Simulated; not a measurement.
**C2H7Sn: structure from calculated spectroscopic constants**

These gas-phase data were calculated for one isomer of C2H7Sn at PBE-D3(BJ)/def2-SVP (harmonic, unscaled wavenumbers; equilibrium rotational constants with average atomic masses):

| Item | Value |
| --- | --- |
| rotational constants | 9.7, 4.651, 3.374 GHz |
| all wavenumbers above 1500 cm⁻¹ | 3112, 3112, 3093, 3093, 2982, 2982, 1728 |

Candidates:

(1) `[CH3][SnH][CH3]`, a doublet
(2) `C[CH2][SnH2]`, a doublet

Task: Which candidate do the data belong to?

Result: Candidate (1). 1 mode lies between 1650 and 2000 cm⁻¹, one for each Sn–H bond, while (2) has 2.

The same quantities for all candidates:

```tsv
	rotational constants (GHz)	wavenumbers above 1500 cm⁻¹	E above the lowest, PBE-D3(BJ)/def2-SVP (kcal/mol)
(1)	9.7, 4.651, 3.374	3112, 3112, 3093, 3093, 2982, 2982, 1728	0.0
(2)	20.97, 2.812, 2.668	3071, 3047, 3026, 3003, 2946, 1768, 1729	5.2
```

Harmonic stretches to hydrogen usually lie a few per cent above observed fundamentals. Each candidate is one conformer. Open shells are spin-unrestricted. Atoms past krypton carry core potentials. Programs: an electronic-structure code.

Cost: 4 timed runs behind this (inputs of 10 atoms) took 60 s to 3.4 min of wall time each, on 2 threads of Intel Xeon at 2.5 GHz (Skylake/Cascade Lake). Launch command: `dft run input.yaml --threads 2 --pin off --max-ram 4350MiB --events-out events.jsonl --progress --plain --runs-dir runs`. The hosts were shared with other jobs. The program was a development build.
